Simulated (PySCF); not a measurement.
Input of a run (PBE0-D3(BJ)/def2-SVP geometry optimisation, gas phase, def2 core potentials past Kr (PySCF 2.14.0)), started from GFN2-xTB:
```
{"job": {"xc": "PBE0", "basis": "def2-SVP", "d3": "d3bj", "grid": 1, "maxiter": 40, "shake": 0.03, "kind": "geom"}, "charge": 0, "multiplicity": 1}
Hf    -1.381900    -0.052040    -1.436930
N     -1.170500     0.006880     0.868050
C     -1.416060    -0.006420     1.977820
C     -1.476840    -0.016860     3.395650
H     -2.656670    -0.070480     3.570110
H     -1.158200     0.885720     3.849110
H     -1.078090    -0.916870     3.831790
Cl    -0.964500     0.032260    -3.748760
N      0.874670     0.019180    -1.096320
C      2.002850    -0.008430    -1.318420
C      3.388550    -0.016510    -1.533020
H      3.636090    -0.034600    -2.609520
H      3.764230    -0.855770    -1.110770
H      3.799350     0.904010    -1.110140
Cl    -3.741220     0.008480    -1.018810
Cl    -1.209610     2.408110    -1.215500
Cl    -1.240700    -2.287260    -1.234130
```

Output (energies in Eh, forces in Eh/bohr):
```
step   0  E = -2152.97609135  max force = 0.088902
step   1  E = -2153.00290750  max force = 0.033681
step   2  E = -2153.00579161  max force = 0.009002
step   3  E = -2153.00766759  max force = 0.016043
step   4  E = -2153.00866081  max force = 0.003321
step   5  E = -2153.00889580  max force = 0.003160
step   6  E = -2153.00920723  max force = 0.002598
step   7  E = -2153.00936083  max force = 0.002202
step   8  E = -2153.00942747  max force = 0.001052
step   9  E = -2153.00946122  max force = 0.000429
step  10  E = -2153.00944219  max force = 0.000473
step  11  E = -2153.00945412  max force = 0.000376
step  12  E = -2153.00945022  max force = 0.000343
step  13  E = -2153.00944816  max force = 0.000321
step  14  E = -2153.00944725  max force = 0.000318
optimisation converged
```

**Question.** Summarise the run.

**Answer.** The energy falls by 20.9 kcal/mol over 15 energy and gradient evaluations, the largest force component goes from 0.0889 to 3.2e-04 Eh/bohr, and the atoms move by 0.170 Å rms after alignment. The bond that changes most is Hf1–Cl17 (ends: hafnium bonded to 4 Cl and 2 N; chlorine bonded to Hf), which lengthens by 0.164 Å. Bonds longer at the end by more than 0.005 Å: 11 of 16; shorter: 4. Among the angles that change most is Cl16–Hf1–Cl17, from 167.2° to 153.4°. The energy rose by more than 1e-6 Eh at steps 10, 12 and 13. The first step brought 80 % of the lowering.

**Question.** What are the final bond lengths?

**Answer.** Hf1–N2 2.375 Å, Hf1–Cl8 2.366 Å, Hf1–N9 2.376 Å, Hf1–Cl15 2.366 Å, Hf1–Cl16 2.411 Å, Hf1–Cl17 2.413 Å, N2–C3 1.152 Å, C3–C4 1.446 Å, C4–H5 1.100 Å, C4–H6 1.099 Å, C4–H7 1.099 Å, N9–C10 1.152 Å, C10–C11 1.446 Å, C11–H12 1.100 Å, C11–H13 1.099 Å, C11–H14 1.099 Å. Numbering counts from 1 in the input's order; the species is cis-Hf(NCMe)2Cl4, `CC#[N]->[Hf]([Cl])([Cl])([Cl])([Cl])<-[N]#CC`.

The run used 218 basis functions and 106 SCF cycles in all. On one thread, Arm Neoverse V1 (aarch64), no GPU, shared host with 32 logical CPUs at a one-minute load of 24, this took 11 min of wall time and 1.3 GiB of memory at its peak.

No frequency check.
